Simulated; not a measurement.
All-electron atom: Co2+ in [Ne] 3s1.5 3p6 3d7 4f0.5 (fractional occupations, a model configuration). Method: scalar-relativistic Kohn-Sham, BLYP, spin-polarised, spherical densities, finite nucleus; open shells are filled with parallel spins first; Fermi nuclear charge, rms radius 3.7875 fm; computed with a radial shooting solver on a logarithmic mesh with Libxc functionals.

Normalised radial functions P(r) = r R(r), r in bohr:

```
   r/bohr * 4f up (the largest magnitude, 0.442, reaches the edge; | marks zero)
 0.006091 *
 0.008189 *
  0.01101 *
   0.0148 *
   0.0199 *
  0.02676 *
  0.03597 *
  0.04798 *
  0.06451 *
  0.08672 *
   0.1166 *
   0.1568 *
   0.2108 *
   0.2834 *
    0.381 *
   0.5122 *
   0.6887 |*
   0.9259 | *
    1.245 |   *
    1.674 |       *
     2.25 |               *
    3.025 |                          *
    4.067 |                                         *
    5.468 |                                                      *
    7.352 |                                                *
    9.885 |                          *
    13.29 |       *
    17.87 |*
```

4f up: eigenvalue -5.481 eV, 0 radial nodes, <r> = 6.49 bohr, 90 % of the charge inside 9.33 bohr.

The calculation behind this took 0.24 s on one thread (processor not recorded).
